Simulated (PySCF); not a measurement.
B(SbMe3)Cl3, C3H9BCl3Sb.
Z-matrix (Å and degrees, PBE0-D3(BJ)/def2-SVP geometry), rows numbered from 1:
```
B 
Sb  1  2.2920
C   2  2.1319  1  114.70
C   2  2.1311  1  113.43  3   119.44
C   2  2.1327  1  115.10  3  -120.79
H   3  1.0982  2  111.11  1   179.56
H   3  1.0987  2  108.16  1    58.52
H   3  1.0983  2  108.26  1   -59.34
H   4  1.0985  2  108.00  1   -58.47
H   4  1.0985  2  108.24  1    59.20
H   4  1.0981  2  111.29  1  -179.58
H   5  1.0987  2  108.11  1   -56.92
H   5  1.0989  2  108.45  1    61.14
H   5  1.0982  2  110.90  1  -177.79
Cl  1  1.8291  2  105.32  3    56.96
Cl  1  1.8320  2  104.25  3   -63.09
Cl  1  1.8306  2  104.46  3   177.27
```

Level of theory: TDDFT wB97X-D/def2-SVPD, vertical, gas phase, core orbitals frozen in the response, def2 core potentials past Kr (PySCF 2.14.0, density-fitted response routines). Spin–orbit coupling is left out.

Kohn–Sham orbitals with the atoms that hold most of them (Löwdin shares over 4%, at most four atoms; ? is withheld):

```tsv
orbital	ε (eV)	atoms
LUMO+2	1.74	Sb2 23%, C3 12%, C5 12%, Cl16 9%
LUMO+1	1.73	Sb2 23%, C4 15%, Cl15 10%, C3 6%
LUMO	1.38	?
HOMO	?	?
HOMO-1	-9.85	Cl15 34%, Cl16 33%, Cl17 33%
HOMO-2	-10.35	Cl15 38%, Cl16 34%, Cl17 16%, B1 5%
HOMO-3	-10.35	Cl17 43%, Cl16 25%, Cl15 21%, B1 5%
```

(1) Which atoms hold the HOMO, and with what shares?

(2) Give the leading atoms of the LUMO.

(3) What is the HOMO energy, and the HOMO–LUMO gap?

Answers

(1) Sb2 (bonded to B and 3 C) 22%; Cl15 (bonded to B) 17%; Cl17 (bonded to B) 16%; Cl16 (bonded to B) 16%. By element: chlorine 50%, antimony 22%.

(2) C5 (bonded to Sb and 3 H) 12%; Sb2 (bonded to B and 3 C) 12%; C3 (bonded to Sb and 3 H) 11%; B1 (bonded to 3 Cl and Sb) 10%. By element: carbon 23% or more, antimony 12%, boron 10%.

(3) ε(HOMO) = -9.00 eV; the gap is 10.37 eV (0.3813 hartree).

Within 0.005 eV of a neighbour in this list lie HOMO-3/HOMO-2.

Problem. How does S1 compare with the orbital gap of 10.37 eV?

Solution. S1 is at 6.57 eV (f = 0.170), 3.80 eV below the gap, made of HOMO→LUMO (72%). Without the coupling terms of the response equations the lowest excitation would equal the gap.

Next come S2 at 6.68 eV (f 0.059), HOMO→LUMO+1/LUMO+2 (≥85%); S3 at 6.69 eV (f 0.059), HOMO→LUMO+1/LUMO+2 (≥85%); S4 at 7.36 eV (f 0.0002), HOMO-1→LUMO (59%), HOMO-1→LUMO+4 (15%), HOMO-1→LUMO+3 (13%); S5 at 7.44 eV (f 0.245), HOMO→LUMO+3 (80%), HOMO→LUMO (12%).

Orbitals of the list HOMO-3 to LUMO+2 that lie within 0.01 eV of each other are written together with a slash and their weights summed (≥ marks a lower bound); for degenerate orbitals outside that list single weights are arbitrary.

Time and hardware: the TDDFT wB97X-D/def2-SVPD run behind this (17 atoms in its input) took 1.9 min of wall time on one thread of Arm Neoverse V1, with a peak memory of 1.5 GiB. The host was shared, so the time is rough.
